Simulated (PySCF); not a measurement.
This PySCF input asks for the NMR shieldings of SMILES CCC[SiH2]O[SiH](O)O, C₃H₁₂O₃Si₂; the geometry comes from GFN2-xTB.

```python
import basis_set_exchange as bse
import numpy as np
from pyscf import gto, dft
from pyscf.prop import nmr

atoms = """
C    -2.725917    1.137432   -0.339973
C    -1.474409    0.289470   -0.538979
C    -1.280814   -0.718430    0.593719
Si    0.280476   -1.782127    0.397644
O     1.618741   -0.867786    0.359000
Si    2.588112    0.373942    0.005818
O     1.741215    1.602749   -0.618539
O     3.678833   -0.045296   -1.126930
H    -2.665489    1.691129    0.594842
H    -3.614168    0.508565   -0.307107
H    -2.840598    1.851668   -1.152765
H    -0.600506    0.940150   -0.588692
H    -1.548937   -0.241877   -1.490874
H    -2.159918   -1.363836    0.652412
H    -1.237040   -0.173205    1.539615
H     0.497798   -2.644932    1.561258
H     0.248418   -2.544641   -0.855419
H     3.207187    0.746797    1.264343
H     2.130373    2.117972   -1.319602
H     4.151495   -0.867066   -1.042504
"""
names = dict.fromkeys(["C", "Si", "O", "H"], "pcSseg-1")
basis = {el: gto.basis.parse(bse.get_basis(n, elements=[el], fmt="nwchem")) for el, n in names.items()}
mol = gto.M(atom=atoms, basis=basis, charge=0, verbose=0)
mf = dft.RKS(mol, xc="PBE0")
mf.grids.level = 2
mf.grids.alignment = dft.numint.BLKSIZE   # the property module wants whole blocks of grid points
mf.conv_tol = 1e-9
mf.kernel()

calc = nmr.RKS(mf)   # GIAO
C = mf.mo_coeff
Co = C[:, mf.mo_occ > 0]
resp = mf.gen_response(singlet=True, hermi=2)
def vind(x):   # induced exchange potential for any number of trial vectors
    d = np.einsum("pi,xij,qj->xpq", C, 2 * x.reshape(-1, C.shape[1], Co.shape[1]), Co, optimize=True)
    return np.einsum("xpq,pi,qj->xij", resp(d - d.transpose(0, 2, 1)), C, Co, optimize=True).ravel()
mo1, _ = nmr.rhf.solve_mo1(calc, with_cphf=vind)
sigma = calc.kernel(mo1)
for i, s in enumerate(sigma):   # ppm
    w = np.linalg.eigvalsh((s + s.T) / 2)
    print("%2d %-2s iso %8.1f  s11 %8.1f  s22 %8.1f  s33 %8.1f" % (i, mol.atom_pure_symbol(i), w.mean(), *w))
```

**Question.** What does it print?

**Answer.** 
```
 0 C  iso    165.9  s11    151.6  s22    158.5  s33    187.6
 1 C  iso    166.5  s11    157.9  s22    169.9  s33    171.8
 2 C  iso    163.8  s11    149.7  s22    163.7  s33    177.9
 3 Si iso    372.2  s11    321.9  s22    380.8  s33    414.0
 4 O  iso    266.2  s11    236.9  s22    271.2  s33    290.5
 5 Si iso    414.2  s11    401.7  s22    412.4  s33    428.3
 6 O  iso    284.7  s11    258.1  s22    271.7  s33    324.3
 7 O  iso    276.3  s11    249.6  s22    262.5  s33    316.8
 8 H  iso     30.8  s11     26.9  s22     29.0  s33     36.4
 9 H  iso     30.8  s11     26.8  s22     28.6  s33     36.8
10 H  iso     30.3  s11     25.5  s22     27.7  s33     37.7
11 H  iso     29.2  s11     21.4  s22     28.3  s33     37.8
12 H  iso     30.4  s11     25.6  s22     30.0  s33     35.7
13 H  iso     31.4  s11     27.1  s22     29.8  s33     37.3
14 H  iso     30.8  s11     27.6  s22     29.4  s33     35.3
15 H  iso     26.5  s11     22.3  s22     25.2  s33     32.0
16 H  iso     26.5  s11     22.7  s22     25.3  s33     31.6
17 H  iso     27.2  s11     23.5  s22     24.5  s33     33.5
18 H  iso     29.6  s11     21.4  s22     24.1  s33     43.3
19 H  iso     29.7  s11     21.8  s22     24.1  s33     43.1
```

These numbers come from an equivalent density-fitted implementation of the same equations, which agrees with the script to about 0.01 ppm for H and up to a few tenths of a ppm for heavy atoms, so last digits may differ.

**Question.** Turn these shieldings into chemical shifts. Referencing at the same level of theory: ¹³C (186.93 ppm) and ²⁹Si (349.16 ppm) and ¹H (31.72 ppm) vs TMS; ¹⁷O (336.08 ppm) against H2O.

**Answer.** Averaging equivalent atoms: C 2: 23.2; C 0: 21.0; C 1: 20.4; Si 3: -23.1; Si 5: -65.0; O 4: 69.9; O 6/7: 55.6; H 15/16: 5.20; H 17: 4.55; H 18/19: 2.08; H 11/12: 1.92; H 8/9/10: 1.11; H 13/14: 0.63 ppm. Experimental scales use liquid or dissolved standards, which lie at an offset from isolated H2O (liquid H2O: subtract about 36 ppm).

Size and cost of the density-fitted run: 210 basis functions, 74 s wall time on 1 thread of an Arm Neoverse N1, shared host; peak memory 0.95 GiB.
